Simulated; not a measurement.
Reaction (cleavage of the B–Si bond): `BCB[SiH2]F` + H₂S → `BCBS` + `F[SiH3]`

Computed with an electronic-structure code on PBE0-D4/def2-TZVP structures; ΔE is electronic, products minus reactants. CCSD(T)/CBS is the MP2 limit (def2-TZVPP, def2-QZVPP) plus CCSD(T) − MP2 in def2-TZVPP, frozen cores. This one scheme is used for every species. One conformer a species, not always the lowest.

| species | MP2/def2-TZVPP energy (Eh) |
| --- | --- |
| `BCB[SiH2]F` | -480.54136 |
| H₂S | -398.89878 |
| `BCBS` | -488.87441 |
| `F[SiH3]` | -390.61467 |

Problem. Work out ΔE.

Solution. ΔE = (-488.87441) + (-390.61467) − (-480.54136) − (-398.89878) = -0.04894 Eh = -128.5 kJ/mol. CCSD(T)/CBS gives -117.3 kJ/mol.

Largest T1 diagnostic among the species: 0.014.

At CCSD(T), def2-SVP lies −11.8 kJ/mol from the extrapolated value and def2-TZVPP −1.7 kJ/mol. Leaving LDA and LC-ωPBE aside and taking each functional with its dispersion term where it has one, the values, not all of them listed here, spread over 7.6 kJ/mol, from B2PLYP to PBE-D4.

Wall times of runs on species here: PBE0-D4/def2-TZVP vibrational analysis (4 runs), 2.9 s to 5.5 min each. They ran on 2 to 4 threads of Intel Xeon at 2.5 GHz (where recorded). Some shared hosts; development build.
